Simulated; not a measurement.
Reactions of ClFH₄O₂Si₂ (`O[Si](F)(Cl)O[SiH3]`).

Isolated molecules relaxed with PBE0-D4/def2-TZVP; ΔE leaves out vibrations. CCSD(T)/CBS adds triple-zeta CCSD(T) − MP2 to the extrapolated MP2 energy (def2 sets, frozen cores). This one scheme is used for every species. Functionals use def2-TZVPP. For As, Br outer-core shells are correlated without core-valence functions, which leaves a few kJ/mol of doubt a bond. Scalar relativity is left out up to krypton. One conformer a species, not always the lowest.

```csv
reaction,CCSD(T)/CBS(def2) (kcal/mol)
`O[Si](F)(Cl)O[SiH3]` + HBr → `O[Si](F)(Br)O[SiH3]` + HCl,1.5
`O[Si](F)(Cl)O[SiH3]` + H–F → `F[Si](F)(Cl)O[SiH3]` + H₂O,?
`O[Si](F)(Cl)O[SiH3]` + HCl → `O[Si](F)(Cl)Cl` + `O[SiH3]`,9.1
`O[Si](F)(Cl)O[SiH3]` + `O[SiH2]N[SiH3]` → `[SiH3]N[SiH2]O[SiH3]` + `O[Si](O)(F)Cl`,-0.5
`O[Si](F)(Cl)O[SiH3]` + CH₄ → `C[Si](O)(F)Cl` + `O[SiH3]`,28.9
`O[Si](F)(Cl)O[SiH3]` + `O[SiH3]` → `O[Si](F)(O[SiH3])O[SiH3]` + HCl,-9.0
`O[Si](F)(Cl)O[SiH3]` + NH₃ → `N[Si](O)(F)Cl` + `O[SiH3]`,?
`O[Si](F)(Cl)O[SiH3]` + `[SiH3]C[AsH2]` → `[SiH3]C[AsH][SiH3]` + `O[Si](O)(F)Cl`,?
`O[Si](F)(Cl)O[SiH3]` + HCl → `O[Si](Cl)(Cl)O[SiH3]` + H–F,11.5
`O[Si](F)(Cl)O[SiH3]` + BH₃ → `B[Si](F)(Cl)O[SiH3]` + H₂O,30.3
```

Task: Fill in the missing values. (An estimate is asked.)

Result: Computed: `O[Si](F)(Cl)O[SiH3]` + H–F → `F[Si](F)(Cl)O[SiH3]` + H₂O: -8.8 kcal/mol; `O[Si](F)(Cl)O[SiH3]` + NH₃ → `N[Si](O)(F)Cl` + `O[SiH3]`: +14.5 kcal/mol; `O[Si](F)(Cl)O[SiH3]` + `[SiH3]C[AsH2]` → `[SiH3]C[AsH][SiH3]` + `O[Si](O)(F)Cl`: +18.2 kcal/mol.

Largest T1 diagnostic: 0.011, for `B[Si](F)(Cl)O[SiH3]`.

Wall times of runs on species here (2 to 14 atoms): PBE0-D4/def2-TZVPP single point (22 runs), 0.15 to 6 s each on 2 to 4 threads, plus one NVIDIA H100 GPU for 5 of the runs; PBE0-D4/def2-TZVP relaxation (22 runs), 0.65 s to 6.1 min each on 2 to 4 threads, plus one NVIDIA H100 GPU for 6 of the runs. They ran on various AMD EPYC, Arm Neoverse and Intel Xeon processors (where recorded). Some hosts and some GPUs were shared, and the program was a development build.
